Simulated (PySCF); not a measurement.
PySCF input for selenium dioxide cation (O2Se), SMILES O=[Se]=O (connectivity only; charge and spin as stated), charge +1, multiplicity 2, B3LYP/def2-TZVPD. The structure is a stationary point at B3LYP-D3(BJ)/def2-TZVP. A frequency run showed that this geometry is not a minimum. The spin state was assumed, not searched.

```python
import numpy as np
from pyscf import gto, scf, dft, lo
from pyscf.data import radii
from pyscf.prop.polarizability import uks as pol

mol = gto.M(
    atom='''
    O     0.00000000   -1.41056498   -0.52661718
    Se    0.00000000    0.00000000    0.24781985
    O     0.00000000    1.41056498   -0.52661718
    ''',
    basis='def2-TZVPD',
    charge=1,
    spin=1,
    max_memory=1600,
    verbose=4,
)
mf = dft.UKS(mol, xc='b3lyp').density_fit(auxbasis='def2-universal-jkfit')
mf.grids.level = 3
mf.conv_tol = 1e-10
mf.max_cycle = 100
mf.kernel()
fine, coarse = mf.grids, dft.Grids(mol).set(level=1).build(with_non0tab=True)
for _ in range(3):  # follow internal instabilities
    mf.grids = coarse
    mo, _, stable, _ = mf.stability(return_status=True, nroots=4)
    mf.grids = fine
    if stable:
        break
    mf.kernel(mf.make_rdm1(mo, mf.mo_occ))
mf.analyze()

# [left out here: the lines that compute and print the populations, bond orders and multipoles]
```

It prints:

```
PySCF version 2.14.0

[INPUT] verbose = 4
[INPUT] num. atoms = 3
[INPUT] num. electrons = 49
[INPUT] charge = 1
[INPUT] spin (= nelec alpha-beta = 2S) = 1
[INPUT] symmetry False subgroup None
[INPUT] Mole.unit = angstrom
[INPUT] Symbol           X                Y                Z      unit          X                Y                Z       unit  Magmom
[INPUT]  1 O      0.000000000000  -1.410564980000  -0.526617180000 AA    0.000000000000  -2.665581493103  -0.995162242691 Bohr   0.0
[INPUT]  2 Se     0.000000000000   0.000000000000   0.247819850000 AA    0.000000000000   0.000000000000   0.468311644731 Bohr   0.0
[INPUT]  3 O      0.000000000000   1.410564980000  -0.526617180000 AA    0.000000000000   2.665581493103  -0.995162242691 Bohr   0.0

nuclear repulsion = 190.899216994529
number of shells = 47
number of NR pGTOs = 222
number of NR cGTOs = 137
basis = def2-TZVPD
ecp = {}


[settings echo left out]
init E= -2551.58370490598
  alpha nocc = 25  HOMO = -0.348904857231929  LUMO = -0.185896732828112
  beta  nocc = 24  HOMO = -0.425465154592505  LUMO = -0.348904857231936

WARN: HOMO -0.348904857231929 >= LUMO -0.348904857231936

cycle= 1 E= -2551.2734398834  delta_E= 0.31  |g|= 0.89  |ddm|=  1.4
  alpha nocc = 25  HOMO = -0.522555435696169  LUMO = -0.428486746389439
  beta  nocc = 24  HOMO = -0.514268234229986  LUMO = -0.474094230367318
  HOMO = -0.51426823423  LUMO = -0.474094230367  gap/eV = 1.09319
cycle= 2 E= -2549.71026339238  delta_E= 1.56  |g|= 2.15  |ddm|=  1.8
  alpha nocc = 25  HOMO = -0.673672968532924  LUMO = -0.473887844102357
  beta  nocc = 24  HOMO = -0.66275829732475  LUMO = -0.569696972290814
  HOMO = -0.662758297325  LUMO = -0.569696972291  gap/eV = 2.53233
cycle= 3 E= -2551.60308112638  delta_E= -1.89  |g|= 0.102  |ddm|= 1.24
  alpha nocc = 25  HOMO = -0.649596058715016  LUMO = -0.441849689297499
  beta  nocc = 24  HOMO = -0.626434966149238  LUMO = -0.529851026560813
  HOMO = -0.626434966149  LUMO = -0.529851026561  gap/eV = 2.62818
cycle= 4 E= -2551.60383722138  delta_E= -0.000756  |g|= 0.089  |ddm|= 0.109
  alpha nocc = 25  HOMO = -0.660841614609753  LUMO = -0.447397722599241
  beta  nocc = 24  HOMO = -0.636634523582699  LUMO = -0.536207027383192
  HOMO = -0.636634523583  LUMO = -0.536207027383  gap/eV = 2.73277
cycle= 5 E= -2551.60682581414  delta_E= -0.00299  |g|= 0.0125  |ddm|= 0.0442
  alpha nocc = 25  HOMO = -0.662851210187632  LUMO = -0.447605257962387
  beta  nocc = 24  HOMO = -0.635906647703033  LUMO = -0.534498060193798
  HOMO = -0.635906647703  LUMO = -0.534498060194  gap/eV = 2.75947
cycle= 6 E= -2551.60697049706  delta_E= -0.000145  |g|= 0.00412  |ddm|= 0.0186
  alpha nocc = 25  HOMO = -0.663212393708919  LUMO = -0.44736781402937
  beta  nocc = 24  HOMO = -0.634995750089698  LUMO = -0.533801925698967
  HOMO = -0.63499575009  LUMO = -0.533801925699  gap/eV = 2.75362
cycle= 7 E= -2551.60698980238  delta_E= -1.93e-05  |g|= 0.00123  |ddm|= 0.00711
  alpha nocc = 25  HOMO = -0.663175215167862  LUMO = -0.447336551062747
  beta  nocc = 24  HOMO = -0.63457859150037  LUMO = -0.533626264889861
  HOMO = -0.6345785915  LUMO = -0.53362626489  gap/eV = 2.74705
cycle= 8 E= -2551.60699264662  delta_E= -2.84e-06  |g|= 0.000388  |ddm|= 0.00291
  alpha nocc = 25  HOMO = -0.663224848583684  LUMO = -0.447376409958984
  beta  nocc = 24  HOMO = -0.634565168529531  LUMO = -0.533676232628238
  HOMO = -0.63456516853  LUMO = -0.533676232628  gap/eV = 2.74533
cycle= 9 E= -2551.60699290235  delta_E= -2.56e-07  |g|= 0.000193  |ddm|= 0.000824
  alpha nocc = 25  HOMO = -0.663220175820883  LUMO = -0.447360226846143
  beta  nocc = 24  HOMO = -0.63455300419407  LUMO = -0.533663878847783
  HOMO = -0.634553004194  LUMO = -0.533663878848  gap/eV = 2.74533
cycle= 10 E= -2551.6069929483  delta_E= -4.6e-08  |g|= 6.85e-05  |ddm|= 0.000367
  alpha nocc = 25  HOMO = -0.663216327634678  LUMO = -0.447363663978464
  beta  nocc = 24  HOMO = -0.634549348928595  LUMO = -0.533664525412945
  HOMO = -0.634549348929  LUMO = -0.533664525413  gap/eV = 2.74522
cycle= 11 E= -2551.60699295358  delta_E= -5.28e-09  |g|= 1.7e-05  |ddm|= 0.000117
  alpha nocc = 25  HOMO = -0.663218562278547  LUMO = -0.447363683683314
  beta  nocc = 24  HOMO = -0.634551374220054  LUMO = -0.53366260337615
  HOMO = -0.63455137422  LUMO = -0.533662603376  gap/eV = 2.74532
cycle= 12 E= -2551.6069929541  delta_E= -5.18e-10  |g|= 1.32e-06  |ddm|= 4.97e-05
  alpha nocc = 25  HOMO = -0.66321837666652  LUMO = -0.447363409630178
  beta  nocc = 24  HOMO = -0.63455130872264  LUMO = -0.533662279540465
  HOMO = -0.634551308723  LUMO = -0.53366227954  gap/eV = 2.74533
cycle= 13 E= -2551.6069929541  delta_E=    0  |g|= 3.65e-06  |ddm|= 3.22e-06
  alpha nocc = 25  HOMO = -0.663218393411508  LUMO = -0.447363444230405
  beta  nocc = 24  HOMO = -0.634551283006268  LUMO = -0.533662277479344
  HOMO = -0.634551283006  LUMO = -0.533662277479  gap/eV = 2.74533
Extra cycle  E= -2551.60699295396  delta_E= 1.42e-10  |g|= 1.94e-05  |ddm|= 1.14e-05
[...]
spin_pop of  2 O 4px      -0.00009
spin_pop of  2 O 4py       0.00012
spin_pop of  2 O 4pz       0.00005
spin_pop of  2 O 5px      -0.00007
spin_pop of  2 O 5py      -0.00002
spin_pop of  2 O 5pz      -0.00004
spin_pop of  2 O 3dxy     -0.00007
spin_pop of  2 O 3dyz      0.00198
spin_pop of  2 O 3dz^2     0.00012
spin_pop of  2 O 3dxz     -0.00007
spin_pop of  2 O 3dx2-y2    0.00007
spin_pop of  2 O 4dxy     -0.00001
spin_pop of  2 O 4dyz      0.00048
spin_pop of  2 O 4dz^2     0.00014
spin_pop of  2 O 4dxz     -0.00004
spin_pop of  2 O 4dx2-y2   -0.00003
spin_pop of  2 O 5dxy     -0.00000
spin_pop of  2 O 5dyz     -0.00000
spin_pop of  2 O 5dz^2     0.00003
spin_pop of  2 O 5dxz     -0.00001
spin_pop of  2 O 5dx2-y2   -0.00006
spin_pop of  2 O 4f-3      0.00001
spin_pop of  2 O 4f-2      0.00002
spin_pop of  2 O 4f-1      0.00004
spin_pop of  2 O 4f+0      0.00002
spin_pop of  2 O 4f+1      0.00000
spin_pop of  2 O 4f+2      0.00008
spin_pop of  2 O 4f+3     -0.00000
 ** Mulliken Spin Density (per atom)  **
spin density of  0 O =      0.45579
spin density of  1 Se =      0.08842
spin density of  2 O =      0.45580
 ** Mulliken pop alpha/beta on meta-lowdin orthogonal AOs **
 ** Mulliken pop       alpha | beta **
pop of  0 O 1s        0.99997 | 0.99998
pop of  0 O 2s        0.92668 | 0.92874
pop of  0 O 3s        0.00218 | 0.00299
pop of  0 O 4s        0.00109 | 0.00062
pop of  0 O 5s        0.00039 | 0.00016
pop of  0 O 6s        0.00011 | 0.00009
pop of  0 O 2px       0.77282 | 0.75946
pop of  0 O 2py       0.75795 | 0.74542
pop of  0 O 2pz       0.91775 | 0.49014
pop of  0 O 3px       0.00202 | 0.00195
pop of  0 O 3py       0.00172 | 0.00102
pop of  0 O 3pz       0.00229 | 0.00125
pop of  0 O 4px       0.00085 | 0.00094
pop of  0 O 4py       0.00089 | 0.00077
pop of  0 O 4pz       0.00072 | 0.00067
pop of  0 O 5px       0.00048 | 0.00054
pop of  0 O 5py       0.00041 | 0.00043
pop of  0 O 5pz       0.00041 | 0.00045
pop of  0 O 3dxy      0.00268 | 0.00275
pop of  0 O 3dyz      0.00452 | 0.00254
pop of  0 O 3dz^2     0.00201 | 0.00190
pop of  0 O 3dxz      0.00081 | 0.00088
pop of  0 O 3dx2-y2    0.00344 | 0.00337
pop of  0 O 4dxy      0.00046 | 0.00048
pop of  0 O 4dyz      0.00101 | 0.00054
pop of  0 O 4dz^2     0.00050 | 0.00036
pop of  0 O 4dxz      0.00025 | 0.00029
pop of  0 O 4dx2-y2    0.00075 | 0.00078
pop of  0 O 5dxy      0.00003 | 0.00004
pop of  0 O 5dyz      0.00016 | 0.00016
pop of  0 O 5dz^2     0.00012 | 0.00009
pop of  0 O 5dxz      0.00008 | 0.00009
pop of  0 O 5dx2-y2    0.00014 | 0.00020
pop of  0 O 4f-3      0.00010 | 0.00010
pop of  0 O 4f-2      0.00009 | 0.00007
pop of  0 O 4f-1      0.00014 | 0.00011
pop of  0 O 4f+0      0.00007 | 0.00005
pop of  0 O 4f+1      0.00000 | 0.00000
pop of  0 O 4f+2      0.00019 | 0.00011
pop of  0 O 4f+3      0.00008 | 0.00008
pop of  1 Se 1s        0.99998 | 0.99998
pop of  1 Se 2s        0.99981 | 0.99981
pop of  1 Se 3s        0.99934 | 0.99934
pop of  1 Se 4s        0.86427 | 0.76599
pop of  1 Se 5s        0.00872 | 0.00504
pop of  1 Se 6s        0.00083 | 0.00051
pop of  1 Se 7s        0.00082 | 0.00061
pop of  1 Se 2px       0.99999 | 0.99999
pop of  1 Se 2py       0.99999 | 0.99999
pop of  1 Se 2pz       0.99999 | 0.99999
pop of  1 Se 3px       0.99987 | 0.99987
pop of  1 Se 3py       0.99988 | 0.99989
pop of  1 Se 3pz       0.99989 | 0.99988
pop of  1 Se 4px       0.41375 | 0.43789
pop of  1 Se 4py       0.30623 | 0.37015
pop of  1 Se 4pz       0.51915 | 0.45173
pop of  1 Se 5px       0.00990 | 0.00997
pop of  1 Se 5py       0.00887 | 0.01034
pop of  1 Se 5pz       0.01118 | 0.00996
pop of  1 Se 6px       0.00027 | 0.00027
pop of  1 Se 6py       0.00482 | 0.00449
pop of  1 Se 6pz       0.00130 | 0.00083
pop of  1 Se 7px       0.00010 | 0.00010
pop of  1 Se 7py       0.00009 | 0.00010
pop of  1 Se 7pz       0.00010 | 0.00006
pop of  1 Se 3dxy      0.99996 | 0.99996
pop of  1 Se 3dyz      0.99991 | 0.99992
pop of  1 Se 3dz^2     0.99996 | 0.99995
pop of  1 Se 3dxz      0.99997 | 0.99997
pop of  1 Se 3dx2-y2    0.99991 | 0.99982
pop of  1 Se 4dxy      0.01052 | 0.01200
pop of  1 Se 4dyz      0.00492 | 0.00681
pop of  1 Se 4dz^2     0.00543 | 0.00288
pop of  1 Se 4dxz      0.00170 | 0.00223
pop of  1 Se 4dx2-y2    0.00681 | 0.00095
pop of  1 Se 5dxy      0.00098 | 0.00086
pop of  1 Se 5dyz      0.00088 | 0.00070
pop of  1 Se 5dz^2     0.00082 | 0.00019
pop of  1 Se 5dxz      0.00008 | 0.00008
pop of  1 Se 5dx2-y2    0.00078 | 0.00022
pop of  1 Se 6dxy      0.00019 | 0.00016
pop of  1 Se 6dyz      0.00062 | 0.00041
pop of  1 Se 6dz^2     0.00008 | 0.00004
pop of  1 Se 6dxz      0.00002 | 0.00001
pop of  1 Se 6dx2-y2    0.00022 | 0.00013
pop of  1 Se 7dxy      0.00002 | 0.00002
pop of  1 Se 7dyz      0.00006 | 0.00002
pop of  1 Se 7dz^2     0.00001 | 0.00000
pop of  1 Se 7dxz      0.00000 | 0.00000
pop of  1 Se 7dx2-y2    0.00005 | 0.00004
pop of  1 Se 4f-3      0.00064 | 0.00074
pop of  1 Se 4f-2      0.00064 | 0.00067
pop of  1 Se 4f-1      0.00133 | 0.00154
pop of  1 Se 4f+0      0.00019 | 0.00018
pop of  1 Se 4f+1      0.00000 | 0.00000
pop of  1 Se 4f+2      0.00066 | 0.00070
pop of  1 Se 4f+3      0.00074 | 0.00082
pop of  2 O 1s        0.99997 | 0.99998
pop of  2 O 2s        0.92668 | 0.92874
pop of  2 O 3s        0.00218 | 0.00299
pop of  2 O 4s        0.00109 | 0.00062
pop of  2 O 5s        0.00039 | 0.00016
pop of  2 O 6s        0.00011 | 0.00009
pop of  2 O 2px       0.77281 | 0.75945
pop of  2 O 2py       0.75795 | 0.74542
pop of  2 O 2pz       0.91775 | 0.49013
pop of  2 O 3px       0.00202 | 0.00195
pop of  2 O 3py       0.00172 | 0.00102
pop of  2 O 3pz       0.00229 | 0.00125
pop of  2 O 4px       0.00085 | 0.00094
pop of  2 O 4py       0.00089 | 0.00077
pop of  2 O 4pz       0.00072 | 0.00067
pop of  2 O 5px       0.00048 | 0.00054
pop of  2 O 5py       0.00041 | 0.00043
pop of  2 O 5pz       0.00041 | 0.00045
pop of  2 O 3dxy      0.00268 | 0.00275
pop of  2 O 3dyz      0.00452 | 0.00254
pop of  2 O 3dz^2     0.00201 | 0.00190
pop of  2 O 3dxz      0.00081 | 0.00088
pop of  2 O 3dx2-y2    0.00344 | 0.00337
pop of  2 O 4dxy      0.00046 | 0.00048
pop of  2 O 4dyz      0.00101 | 0.00054
pop of  2 O 4dz^2     0.00050 | 0.00036
pop of  2 O 4dxz      0.00025 | 0.00029
pop of  2 O 4dx2-y2    0.00075 | 0.00078
pop of  2 O 5dxy      0.00003 | 0.00004
pop of  2 O 5dyz      0.00016 | 0.00016
pop of  2 O 5dz^2     0.00012 | 0.00009
pop of  2 O 5dxz      0.00008 | 0.00009
pop of  2 O 5dx2-y2    0.00014 | 0.00020
pop of  2 O 4f-3      0.00010 | 0.00010
pop of  2 O 4f-2      0.00009 | 0.00007
pop of  2 O 4f-1      0.00014 | 0.00011
pop of  2 O 4f+0      0.00007 | 0.00005
pop of  2 O 4f+1      0.00000 | 0.00000
pop of  2 O 4f+2      0.00019 | 0.00011
pop of  2 O 4f+3      0.00008 | 0.00008
In total            25.00000 | 24.00000
 [note: PySCF takes these on meta-Lowdin orbitals]
 ** Mulliken atomic charges   ( Nelec_alpha | Nelec_beta ) **
charge of  0O =     -0.35697  (     4.40638      3.95059 )
charge of  1Se =      1.71391  (    16.18725     16.09884 )
charge of  2O =     -0.35694  (     4.40637      3.95057 )

WARN: System has nonzero charge 1; the dipole moment is origin-dependent.
Location of origin: [0. 0. 0.]

Dipole moment(X, Y, Z, Debye): -0.00000,  0.00019,  1.55515
Mulliken charges [-0.17  1.34 -0.17] spin [0.4558 0.0884 0.4558]
lowdin charges [-0.2752  1.5503 -0.2752] spin [0.4247 0.1506 0.4247]
meta_lowdin charges [-0.357   1.7139 -0.3569] spin [0.4558 0.0884 0.4558]
bond order O1-Se2: Mayer 1.751, Wiberg (Lowdin) 2.753
bond order O1-O3: Mayer 0.361, Wiberg (Lowdin) 0.689
bond order Se2-O3: Mayer 1.751, Wiberg (Lowdin) 2.753
dipole / D [-0.0000e+00  2.0000e-04  1.5552e+00] traceless quadrupole (Buckingham) / D A [[ 8.5030e-01  0.0000e+00  0.0000e+00]
 [ 0.0000e+00 -2.0866e+00 -2.0000e-04]
 [ 0.0000e+00 -2.0000e-04  1.2363e+00]]
ESP charges [-0.0633  1.1266 -0.0633]
Isotropic polarizability 32.5066192917
Polarizability anisotropy 36.4008267219
```

The run converged.
